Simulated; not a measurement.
All-electron atom: the protactinium ion Pa3.625+ in [Ar] 3d10 4s1.375 4p6 4d10 4f14 5s2 5p6 5d10 5f2 6s2 6p6 (fractional occupations, a model configuration).

Calculated with a radial shooting solver on a logarithmic mesh with Libxc functionals: scalar-relativistic Kohn-Sham, SCAN, spin-unpolarised, spherical densities, finite nucleus; meta-GGA in the generalised Kohn-Sham scheme; Fermi nuclear charge, rms radius 5.6995 fm.

Energy parts (hartree):
part                       energy
total                 -27161.5384
kinetic                31760.7850
electron-nucleus      -68458.4353
Hartree                 9997.5624
exchange-correlation    -461.4505

Orbitals (lengths in bohr, moments of r in powers of bohr; <r^-3> diverges for s and p1/2; r(90%) holds 90 % of the orbital's charge):
orbital	occ.	eigenvalue (hartree)	r(90%)	<r>	<r^2>	<r^-3>
1s	2	-4155.321	0.0257	0.01388	0.0002701	-
2s	2	-776.6824	0.0909	0.05824	0.004037	-
2p	6	-648.2110	0.0885	0.05411	0.003590	45380
3s	2	-197.3480	0.221	0.1502	0.02583	-
3p	6	-161.4184	0.231	0.1542	0.02760	10970
3d	10	-129.5563	0.217	0.1403	0.02300	1229
4s	1.375	-51.47393	0.465	0.3252	0.1193	-
4p	6	-39.65820	0.504	0.3494	0.1385	2881
4d	10	-27.52005	0.536	0.3627	0.1513	294.7
4f	14	-14.65927	0.557	0.3596	0.1514	65.58
5s	2	-12.36946	0.956	0.6784	0.5140	-
5p	6	-8.71193	1.08	0.7610	0.6495	676.1
5d	10	-4.76906	1.30	0.8930	0.9055	56.75
6s	2	-2.86787	2.10	1.483	2.449	-
6p	6	-1.95326	2.51	1.767	3.484	118.4
5f	2	-1.23647	2.16	1.366	2.230	5.913

The highest occupied level is 5f at -33.646 eV. The electron density at the nucleus is 6.28e+06 e/bohr^3 (large components only). Summed over all electrons, <r^2> = 49.35 bohr^2, which gives a Langevin (diamagnetic) susceptibility term of -39.1 x 10^-6 cm^3/mol.

Cost: the run behind this took 0.12 s (wall time) on one thread (processor not recorded).
